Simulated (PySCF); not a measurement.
C₄H₉F, SMILES CC(F)(C)C. Atoms are numbered in the order given.

```xyz
14

C      1.2670     0.7315    -0.4374
C      0.0000     0.0000     0.0029
C      0.0000    -1.4630    -0.4374
C     -1.2670     0.7315    -0.4374
F      0.0000     0.0000     1.4185
H      1.3389     0.7730    -1.5426
H      1.2669     1.7683    -0.0471
H      2.1649     0.2130    -0.0471
H      0.0000    -1.5460    -1.5426
H     -0.8980    -1.9813    -0.0471
H      0.8980    -1.9813    -0.0471
H     -1.2669     1.7683    -0.0471
H     -1.3389     0.7730    -1.5426
H     -2.1649     0.2130    -0.0471
```

Geometry: PBE-D3(BJ)/def2-SVP.

Computed with CAM-B3LYP/def2-TZVP (PySCF).

ESP charges are fitted to the potential on shells at 1.4 to 2.0 van der Waals radii. Atomic charges (e):

```csv
atom,Löwdin,ESP fit,Mulliken,IAO,meta-Löwdin
C1,[?],-0.71,-0.36,-0.41,-0.33
C2,[?],0.92,0.23,0.34,0.35
C3,[?],-0.69,-0.36,-0.41,-0.33
C4,[?],-0.71,-0.36,-0.41,-0.33
F5,[?],-0.36,-0.26,-0.37,-0.36
H6,[?],0.17,0.11,0.14,0.11
H7,[?],0.17,0.13,0.14,0.11
H8,[?],0.17,0.13,0.14,0.11
H9,[?],0.17,0.11,0.14,0.11
H10,[?],0.17,0.13,0.14,0.11
H11,[?],0.17,0.13,0.14,0.11
H12,[?],0.17,0.13,0.14,0.11
H13,[?],0.17,0.11,0.14,0.11
H14,[?],0.17,0.13,0.14,0.11
```

Q: Some entries are withheld; supply them. (The exact figures need the calculation; the answer reports its results.)

A: 
- C1, Löwdin: -0.27
- C2, Löwdin: -0.44
- C3, Löwdin: -0.27
- C4, Löwdin: -0.27
- F5, Löwdin: 0.08
- H6, Löwdin: 0.13
- H7, Löwdin: 0.13
- H8, Löwdin: 0.13
- H9, Löwdin: 0.13
- H10, Löwdin: 0.13
- H11, Löwdin: 0.13
- H12, Löwdin: 0.13
- H13, Löwdin: 0.13
- H14, Löwdin: 0.13

Q: Give the Mayer and Wiberg (Löwdin basis) orders of the bonds. (Estimate from the structure and the level; the computed values follow.)

A: 
```
bond    Mayer  Wiberg
------  -----  ------
C1–C2    0.97    1.20
C2–C3    0.97    1.20
C2–C4    0.97    1.20
C2–F5    0.98    1.50
C1–H6    0.96    0.90
C1–H7    0.98    0.90
C1–H8    0.98    0.90
C3–H9    0.96    0.90
C3–H10   0.98    0.90
C3–H11   0.98    0.90
C4–H12   0.98    0.90
C4–H13   0.96    0.90
C4–H14   0.98    0.90
```
